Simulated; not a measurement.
Born–Oppenheimer molecular dynamics of BrH5SSi2 (9 atoms, charge 0, multiplicity 1). It starts at the highest image of a converged band. Of that band: Neighbouring images differ by up to 1.3 eV, so the band resolves the path poorly. A vibrational analysis at the climbing image gives one clearly imaginary mode, 302i cm⁻¹: a first-order saddle point.

Method: RKS PBE0/def2-mTZVP.

| Quantity | Value |
| --- | --- |
| ensemble | NVE (velocity Verlet) |
| time step | 0.5 fs |
| steps asked | 200 |
| starting velocities drawn for | 100 K |
| seed | 3896 |

Frames 5 fs apart, positions in Å, forces in eV/Å.

Velocities at 0 fs (Å/ps):

```
Si -1.38 -0.43 0.41
Br 0.86 0.55 -0.53
S -2.01 0.85 1.64
H 1.13 6.66 6.51
H 7.12 -4.92 4.45
Si 1.26 -2.15 -0.70
H -7.28 11.93 6.53
H 9.11 1.29 -18.10
H -11.02 -13.53 -1.80
```

```xyz
9
Properties=species:S:1:pos:R:3:forces:R:3 time_fs=0 energy_less_start_eV=0.000 T=100
Si -0.882 -0.410 -0.126 -0.01 0.01 0.01
Br 1.041 -1.925 -1.447 0.02 0.01 -0.03
S -1.273 -1.920 1.122 0.00 0.00 0.00
H 0.221 -2.458 -0.286 -0.01 -0.01 0.02
H -1.688 -0.197 -1.359 0.00 -0.01 0.00
Si 0.447 1.438 0.433 0.01 -0.01 -0.01
H 0.856 2.156 -0.803 0.00 0.00 0.00
H 1.640 0.967 1.178 0.00 0.00 0.01
H -0.362 2.348 1.289 -0.01 0.01 0.00
9
Properties=species:S:1:pos:R:3:forces:R:3 time_fs=5 energy_less_start_eV=0.018 T=80
Si -0.888 -0.412 -0.123 0.27 -0.05 0.12
Br 1.046 -1.922 -1.450 -0.06 -0.05 0.11
S -1.283 -1.915 1.130 0.03 -0.02 0.01
H 0.227 -2.424 -0.256 0.03 0.02 -0.08
H -1.668 -0.218 -1.357 -0.20 0.06 -0.23
Si 0.453 1.428 0.429 -0.17 0.08 -0.15
H 0.819 2.215 -0.776 -0.03 -0.04 -0.07
H 1.690 0.971 1.098 0.00 -0.02 0.17
H -0.413 2.283 1.287 0.13 0.02 0.13
9
Properties=species:S:1:pos:R:3:forces:R:3 time_fs=10 energy_less_start_eV=0.037 T=59
Si -0.893 -0.415 -0.120 -0.04 -0.02 -0.43
Br 1.050 -1.919 -1.452 -0.03 -0.05 0.10
S -1.293 -1.911 1.138 0.05 0.02 -0.01
H 0.241 -2.387 -0.242 0.03 -0.04 -0.07
H -1.683 -0.229 -1.390 0.11 0.00 0.30
Si 0.457 1.418 0.424 -0.08 0.17 -0.11
H 0.776 2.263 -0.764 -0.05 -0.14 0.00
H 1.734 0.974 1.053 -0.21 0.04 0.10
H -0.435 2.220 1.313 0.23 0.01 0.13
9
Properties=species:S:1:pos:R:3:forces:R:3 time_fs=15 energy_less_start_eV=0.032 T=64
Si -0.897 -0.417 -0.120 0.05 -0.08 -0.10
Br 1.054 -1.917 -1.454 0.07 -0.01 -0.04
S -1.302 -1.907 1.147 0.06 0.09 -0.04
H 0.260 -2.358 -0.243 -0.01 -0.13 0.03
H -1.684 -0.236 -1.371 -0.04 0.04 0.03
Si 0.461 1.409 0.419 -0.27 0.12 0.01
H 0.722 2.281 -0.756 0.01 -0.06 -0.07
H 1.738 0.982 1.034 -0.01 -0.05 0.08
H -0.405 2.162 1.369 0.16 0.08 0.10
9
Properties=species:S:1:pos:R:3:forces:R:3 time_fs=20 energy_less_start_eV=0.032 T=65
Si -0.901 -0.421 -0.121 0.14 -0.11 0.24
Br 1.058 -1.915 -1.456 0.04 -0.03 -0.01
S -1.311 -1.902 1.154 0.09 0.09 -0.08
H 0.278 -2.359 -0.240 0.01 -0.12 0.00
H -1.695 -0.233 -1.346 -0.18 0.07 -0.24
Si 0.463 1.401 0.413 -0.31 0.10 0.24
H 0.669 2.284 -0.763 0.06 -0.01 -0.04
H 1.738 0.980 1.031 0.10 -0.09 -0.06
H -0.337 2.120 1.446 0.05 0.10 -0.05
9
Properties=species:S:1:pos:R:3:forces:R:3 time_fs=25 energy_less_start_eV=0.038 T=58
Si -0.904 -0.425 -0.120 -0.27 0.00 -0.19
Br 1.062 -1.912 -1.458 -0.06 -0.09 0.12
S -1.319 -1.897 1.162 0.11 0.06 -0.10
H 0.298 -2.387 -0.238 0.08 -0.04 -0.12
H -1.737 -0.217 -1.360 0.19 -0.03 0.24
Si 0.462 1.395 0.409 -0.02 0.09 0.41
H 0.629 2.282 -0.777 0.07 -0.04 0.09
H 1.755 0.959 1.013 -0.06 -0.04 -0.26
H -0.257 2.103 1.512 -0.04 0.09 -0.18
9
Properties=species:S:1:pos:R:3:forces:R:3 time_fs=30 energy_less_start_eV=0.023 T=75
Si -0.910 -0.430 -0.121 -0.21 0.04 0.16
Br 1.066 -1.910 -1.460 0.01 -0.07 0.00
S -1.327 -1.891 1.168 0.08 0.05 -0.09
H 0.336 -2.426 -0.263 0.06 -0.07 -0.06
H -1.746 -0.204 -1.334 0.05 -0.03 -0.02
Si 0.460 1.389 0.409 -0.01 0.00 0.28
H 0.606 2.273 -0.776 0.07 0.04 0.00
H 1.767 0.925 0.938 0.08 -0.07 -0.17
H -0.185 2.108 1.539 -0.13 0.11 -0.10
9
Properties=species:S:1:pos:R:3:forces:R:3 time_fs=35 energy_less_start_eV=0.007 T=92
Si -0.916 -0.434 -0.120 -0.10 0.10 0.50
Br 1.071 -1.908 -1.462 0.14 0.00 -0.22
S -1.334 -1.884 1.174 0.02 0.03 -0.06
H 0.386 -2.482 -0.298 0.00 -0.15 0.09
H -1.746 -0.197 -1.314 -0.12 -0.01 -0.30
Si 0.459 1.383 0.411 0.09 0.00 0.04
H 0.599 2.271 -0.773 0.01 0.03 -0.02
H 1.792 0.876 0.823 0.02 -0.01 0.00
H -0.141 2.137 1.542 -0.06 0.02 -0.02
9
Properties=species:S:1:pos:R:3:forces:R:3 time_fs=40 energy_less_start_eV=0.007 T=92
Si -0.925 -0.437 -0.115 -0.42 0.27 -0.04
Br 1.075 -1.907 -1.464 0.05 -0.12 -0.05
S -1.341 -1.877 1.179 -0.04 -0.03 0.03
H 0.441 -2.571 -0.319 0.10 -0.02 -0.11
H -1.761 -0.197 -1.347 0.21 -0.11 0.20
Si 0.459 1.377 0.413 0.28 0.07 -0.24
H 0.594 2.274 -0.774 -0.06 -0.05 0.05
H 1.819 0.827 0.708 -0.19 0.11 0.15
H -0.109 2.169 1.540 0.06 -0.11 0.02
9
Properties=species:S:1:pos:R:3:forces:R:3 time_fs=45 energy_less_start_eV=0.001 T=99
Si -0.936 -0.438 -0.111 -0.22 0.25 0.16
Br 1.080 -1.905 -1.466 0.10 -0.13 -0.11
S -1.348 -1.871 1.185 -0.11 -0.06 0.11
H 0.517 -2.666 -0.361 0.09 0.00 -0.10
H -1.738 -0.219 -1.350 0.05 -0.06 0.00
Si 0.461 1.371 0.413 0.05 0.04 -0.41
H 0.577 2.269 -0.768 -0.07 0.02 -0.05
H 1.812 0.800 0.627 0.05 0.05 0.28
H -0.065 2.176 1.543 0.05 -0.10 0.13
9
Properties=species:S:1:pos:R:3:forces:R:3 time_fs=50 energy_less_start_eV=-0.020 T=122
Si -0.949 -0.437 -0.104 0.04 0.14 0.43
Br 1.085 -1.904 -1.470 0.23 0.00 -0.33
S -1.355 -1.865 1.192 -0.18 -0.06 0.16
H 0.613 -2.765 -0.421 -0.01 -0.11 0.08
H -1.705 -0.256 -1.357 -0.15 0.02 -0.27
Si 0.463 1.366 0.410 0.00 0.03 -0.32
H 0.545 2.268 -0.772 -0.03 0.04 -0.02
H 1.812 0.786 0.611 0.08 0.04 0.20
H -0.010 2.159 1.573 0.01 -0.10 0.07
9
Properties=species:S:1:pos:R:3:forces:R:3 time_fs=55 energy_less_start_eV=-0.033 T=136
Si -0.963 -0.434 -0.095 -0.14 0.07 -0.13
Br 1.091 -1.903 -1.473 0.17 -0.25 -0.10
S -1.365 -1.859 1.199 -0.23 -0.05 0.21
H 0.713 -2.881 -0.474 0.06 0.17 -0.16
H -1.694 -0.289 -1.407 0.13 0.02 0.27
Si 0.465 1.361 0.404 0.16 0.02 -0.08
H 0.507 2.273 -0.779 0.04 -0.01 0.10
H 1.825 0.784 0.639 -0.13 0.10 -0.02
H 0.048 2.119 1.618 -0.07 -0.07 -0.09
```

Of the whole run (100 fs, mean temperature of the second half 132 K): The conserved energy stayed within 0.0095 meV per atom of its start (net change 0.0066 meV per atom), so the integration is sound. The kinetic energy rose, since the run started high on the potential surface and went downhill. It ends in pieces (BrH + H4SSi2), so much of that is their flight and rotation, not heat. A run of 0.1 ps of so small a system gives no equilibrium averages. The orbitals stay closed-shell, which can raise the energy where a bond breaks towards radicals; this wasn't checked here.

Time of the run: 3.6 min on 4 threads of Intel(R) Xeon(R) 6975P-C (Granite Rapids), on a shared host, peak memory 0.33 GiB.
